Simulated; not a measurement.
Li+, 2 electrons, occupied as [He] (the NIST ground configuration).

Method: scalar-relativistic Kohn-Sham, SCAN, spin-unpolarised, spherical densities, finite nucleus; meta-GGA in the generalised Kohn-Sham scheme; Fermi nuclear charge, rms radius 2.444 fm; computed with a radial shooting solver on a logarithmic mesh with Libxc functionals.

Energy parts (eV):
| part | energy |
|---|---|
| total | -198.165 |
| kinetic | 197.223 |
| electron-nucleus | -438.974 |
| Hartree | 89.657 |
| exchange-correlation | -46.072 |

Orbitals (lengths in bohr, moments of r in powers of bohr; r(max) is where P^2 peaks):
orbital  occ.  eigenvalue (eV)   <r^2>  r(max)
1s          2         -61.9245  0.4519  0.3610

The highest occupied level is 1s at -61.924 eV. For comparison, the ionisation energy in NIST's Atomic Spectra Database is 75.640 eV (theoretical). In exact Kohn-Sham theory the highest level is minus the ionisation energy, but local and semilocal functionals leave it too shallow, through self-interaction and a potential that decays too fast; potentials with the right tail come closer. The electron density at the nucleus is 13.88 e/bohr^3 (large components only). The density falls to 0.001 e/bohr^3 at r = 1.84 bohr.

Run time: the calculation behind this took 0.06 s (wall time) on one thread (processor not recorded).
